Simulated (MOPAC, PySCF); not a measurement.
C8H7BS, SMILES `c1sc(C2BC=CC=2)cc1` (C–C–C–S torsion 0°), neutral singlet in the gas phase. 

Cartesian coordinates (Å):
SMILES: B1C=CC=C1c1cccs1
```xyz
17

B      1.6028    -0.2679     1.1425
C      3.0452    -0.1481     0.5606
C      2.8805     0.1602    -0.7474
C      1.4501     0.2701    -1.1479
C      0.6245     0.0337    -0.0983
C     -0.8121     0.0432    -0.0704
C     -1.6331    -0.2012     1.0190
C     -3.0138    -0.1147     0.7142
C     -3.2411     0.1945    -0.6033
S     -1.7774     0.3818    -1.4791
H      1.2678    -0.5283     2.2726
H      4.0198    -0.2700     1.0342
H      3.6869     0.3208    -1.4718
H      1.1452     0.5131    -2.1706
H     -1.2326    -0.4352     2.0055
H     -3.8135    -0.2742     1.4385
H     -4.1990     0.3222    -1.1062
```
Charge 0, spin multiplicity 1.

All levels are single points at this geometry (PBE0-D3(BJ)/def2-SVP); Pople sets use spherical d functions. Orbital energies aren't observables, and empty levels follow the basis.

HF/6-31G* in PySCF gives gap (eV) = 8.16.

Estimate the gap (eV) from each of these levels: ωB97X-D3(BJ)/def2-TZVP in PySCF; B3LYP/3-21G in PySCF; B3LYP/6-31G* in PySCF; B3LYP/LANL2DZ in PySCF; BP86/6-31G* in PySCF; M06-2X/6-31G* in PySCF; PBE/6-31G* in PySCF; SVWN5/6-31G* in PySCF; HF/3-21G in PySCF; HF/STO-3G in PySCF; AM1 in MOPAC; PM6 in MOPAC.


```
level                            gap (eV)
-------------------------------  --------
ωB97X-D3(BJ)/def2-TZVP in PySCF      6.90
B3LYP/3-21G in PySCF                 2.47
B3LYP/6-31G* in PySCF                2.47
B3LYP/LANL2DZ in PySCF               2.47
BP86/6-31G* in PySCF                 1.13
M06-2X/6-31G* in PySCF               4.69
PBE/6-31G* in PySCF                  1.13
SVWN5/6-31G* in PySCF                1.06
HF/3-21G in PySCF                    8.13
HF/STO-3G in PySCF                   9.15
AM1 in MOPAC                         7.62
PM6 in MOPAC                         7.34
```
